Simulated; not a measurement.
Reaction (formal exchange of groups at the Al–N bond): `[AlH2][NH]C#C[SiH3]` + `C=CF` → `F/C=[CH]/[AlH2]` + `NC#C[SiH3]`

Program: an electronic-structure code. Geometries: PBE0-D4/def2-TZVP. ΔE: electronic, gas phase. CBS: MP2 limit from def2 TZ/QZ plus the TZ coupled-cluster correction, frozen cores. DFT in def2-TZVPP. One conformer a species, not always the lowest.

(1) Is it downhill or uphill in electronic energy at CCSD(T)/CBS, and by how much? (An estimate is asked.)

(2) What do these levels give: r2SCAN-D4, B97M-V, r2SCANh-D4, CAM-B3LYP-D4, ωB97M-V, revPBE, BLYP, PBE0, RPA@PBE/def2-TZVPP, CCSD(T)/def2-SVP, SCS-MP2/def2-TZVPP, SCS-MP2/def2-QZVPP? (Estimate.)

Largest T1 diagnostic among the species: 0.014.

Answers

(1) The calculation gave: Uphill: ΔE = +86.4 kJ/mol.

(2) The program gave: r2SCAN-D4 81.9, B97M-V 82.3, r2SCANh-D4 82.2, CAM-B3LYP-D4 86.9, ωB97M-V 81.8, revPBE 76.0, BLYP 83.9, PBE0 78.0, RPA@PBE/def2-TZVPP 84.7, CCSD(T)/def2-SVP 89.7, SCS-MP2/def2-TZVPP 88.5, SCS-MP2/def2-QZVPP 88.5 kJ/mol.

Leaving LDA and LC-ωPBE aside and taking each functional with its dispersion term where it has one, the values, not all of them listed here, spread over 10.3 kJ/mol, from PBE-D4 to BHLYP-D4. At CCSD(T), def2-SVP lies +3.2 kJ/mol from the extrapolated value and def2-TZVPP +0.3 kJ/mol.

Wall times of runs on species here (6 to 11 atoms): PBE-D4/def2-TZVPP single point (4 runs), 1.1 to 4 s each; PBE0-D4/def2-TZVP vibrational analysis (4 runs), 30 s to 2.6 min each. They ran on 2 to 4 threads of Arm Neoverse N1 or Arm Neoverse V1 (where recorded). Some hosts were shared with other jobs. The program was a development build.
